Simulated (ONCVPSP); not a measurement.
# Plane-wave convergence, ONCV potential for Pa (Z = 91)

protactinium (Pa), optimised norm-conserving Vanderbilt (ONCV), made with ONCVPSP 4.0.1 (Wu-Cohen, scalar-relativistic). Core [Xe] 4f14 5d10, reference 5f1.5 6s2 6p6 6d1.5 7s2. Waves: 6s+7s: rc 2.70 bohr, ncon 4, nbas 8, qcut 4.5 1/bohr, 3 projectors, debl 1.6 Ha; 6p: rc 1.95 bohr, ncon 4, nbas 8, qcut 3.4 1/bohr, 2 projectors, debl 3.1 Ha; 6d: rc 4.00 bohr, ncon 3, nbas 7, qcut 4.6 1/bohr, 2 projectors, debl 3.1 Ha; 5f: rc 2.05 bohr, ncon 5, nbas 10, qcut 9 1/bohr, 2 projectors, debl 1.7 Ha. Local part: polynomial inside 1.30 bohr (lpopt 5, dvloc0 4 Ha). Core correction: Teter function fitted to the true core (icmod 2), fcfact 0.35.

Question: For each optimised wave give the share of its norm inside rc, the residual kinetic energy above qcut (Ha) and the cutoffs (Ha) for errors of 10, 1, 0.1 and 0.01 mHa per electron.

Answer:

```csv
wave,norm inside rc,residual KE,10 mHa,1 mHa,0.1 mHa,0.01 mHa
6s,0.983,2.7e-06,3.0,6.5,8.2,9.4
7s,0.138,1.1e-05,2.5,6.7,8.6,10.4
s projector 3,0.151,1.6e-04,6.2,8.7,11.3,23.0
6p,0.613,1.4e-02,7.0,45.4,54.8,72.8
p projector 2,0.100,3.7e-02,9.2,28.6,55.8,64.5
6d,0.774,8.0e-10,3.3,4.7,5.9,6.9
d projector 2,0.189,3.9e-07,5.7,7.5,8.5,9.2
5f,0.803,1.6e-06,26.3,31.2,35.0,38.0
f projector 2,0.122,6.8e-06,26.1,31.9,36.1,39.8
```

The occupied waves need 45 Ha and 55 Ha for 1 and 0.1 mHa. Note: no bound ghost flagged; GHOST(+) flagged for s at 18.5 eV, p at 100.6 eV, d at 119.5 eV.

Time and hardware: the ONCVPSP run behind this took 11 s (wall time) on one thread (processor not recorded).
